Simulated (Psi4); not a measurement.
Psi4 was given this input:
```
memory 2 GB

molecule {
0 2
  C     2.34449256   -0.09813638   -0.00073337
  C     0.88937594   -0.48778015   -0.21704361
  C    -0.04543918    0.71839659   -0.09204646
  C    -1.50354472    0.27416734   -0.25316904
  O    -2.00858632   -0.48751152    0.68447693
  H     2.65776752    0.64052160   -0.73593568
  H     2.48402591    0.32489821    0.99135532
  H     2.98696168   -0.97020344   -0.09670548
  H     0.58443175   -1.23051715    0.52249205
  H     0.77427526   -0.93476375   -1.20784599
  H     0.08186284    1.16614618    0.89499254
  H     0.19852652    1.46432205   -0.85103369
  H    -2.14713345    1.18699457   -0.35187235
  H    -1.66133505   -0.18719037   -1.26330719
}

set basis sto-3g
set reference uhf

energy('mp3')
print_variables()
```

Q: What nuclear repulsion energy does MP3/STO-3G run with Psi4 give?

A: 179.5423 Eh

Q: What SCF-reference <S^2> does MP3/STO-3G give?

A: 0.756

Q: Give the MP2 correlation energy at the level MP3/STO-3G.

A: -0.2201 Eh

Q: What is the computed number of basis functions (MP3/STO-3G)?

A: 34

Q: Predict the total energy from MP3/STO-3G.

A: -228.9550 Eh

These values belong to the state on which the SCF converged, which isn't shown to be the lowest.
